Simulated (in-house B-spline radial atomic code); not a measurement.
Ionisation energies with and without relativity, with size and susceptibility from the Dirac run. Dirac energy differences include first-order Breit, QED and recoil terms. NIST's values go from ground level to ground level; the uncertainty of those that are theory runs from under 0.1 % in few-electron ions to several per cent in heavy many-electron ones. Computed with a radial B-spline atomic code at the basis-set limit: non-relativistic Hartree-Fock and Dirac-Hartree-Fock, averages of the configuration (point nuclei without relativity, finite nuclei with it).

For ions that NIST doesn't list, the configuration is carried over from the isoelectronic series.

```
 ion           configuration  configuration after  ionisation non-relativistic (eV)  ionisation Dirac Breit and QED (eV)  tabulated value (eV)  radius at density 0.001 (bohr)  diamagnetic susceptibility (10⁻⁶ cm³/mol)
 N5+                     1s2                  1s1                             550.7                                550.8              552.0674                          0.9269                                   -0.10896
 O5+                [He] 2s1                  1s2                             137.9                                138.0              138.1189                           1.914                                    -0.8198
Al5+            [He] 2s2 2p4         [He] 2s2 2p3                             194.2                                194.2                190.49                            1.71                                    -1.7974
Cl5+                [Ne] 3s2             [Ne] 3s1                              94.7                                 95.0                 96.94                           2.589                                    -4.4757
Ti5+            [Ne] 3s2 3p5         [Ne] 3s2 3p4                             119.5                                119.6               119.533                           2.399                                     -6.921
Cr5+                [Ar] 3d1         [Ne] 3s2 3p6                              89.9                                 89.5               90.6349                           2.336                                    -7.2041
Fe5+                [Ar] 3d3             [Ar] 3d2                                 ?                                    ?                     ?                               ?                                          ?
Cu5+                [Ar] 3d6             [Ar] 3d5                                 ?                                    ?                     ?                               ?                                          ?
Re5+           [Xe] 4f14 5d2        [Xe] 4f14 5d1                              67.2                                 65.7                    67                           2.957                                    -22.373
Np5+                [Rn] 5f2             [Rn] 5f1                              71.8                                 62.8                    65                           3.273                                    -34.525
Sg5+           [Rn] 5f14 6d1            [Rn] 5f14                                 ?                                    ?                     ?                               ?                                          ?
Rg5+       [Rn] 5f14 6d5 7s1        [Rn] 5f14 6d5                              51.3                                 63.0                     -                           3.366                                    -37.239
Lv5+      [Rn] 5f14 6d10 7s1    [Rn] 5f14 6d9 7s1                              87.9                                 82.7                     -                           3.166                                    -37.942
Og5+  [Rn] 5f14 6d10 7s2 7p1   [Rn] 5f14 6d10 7s2                              53.0                                 57.2                     -                           3.443                                    -40.965
```

Problem. Fill in the row of Fe5+.

Solution. ionisation non-relativistic (eV): 96.9; ionisation Dirac Breit and QED (eV): 96.5; tabulated value (eV): 98.985; radius at density 0.001 (bohr): 2.304; diamagnetic susceptibility (10⁻⁶ cm³/mol): -7.3764.

Problem. Fill in the row of Cu5+.

Solution. ionisation non-relativistic (eV): 107.1; ionisation Dirac Breit and QED (eV): 106.5; tabulated value (eV): 103; radius at density 0.001 (bohr): 2.234; diamagnetic susceptibility (10⁻⁶ cm³/mol): -7.3985.

Problem. Fill in the row of Sg5+.

Solution. ionisation non-relativistic (eV): 59.6; ionisation Dirac Breit and QED (eV): 57.1; tabulated value (eV): 59.3; radius at density 0.001 (bohr): 3.103; diamagnetic susceptibility (10⁻⁶ cm³/mol): -32.463.

Time and hardware: 56 timed runs behind this needed 0.01 to 2.1 s of wall time each (median 0.24 s), on one thread (processor not recorded).
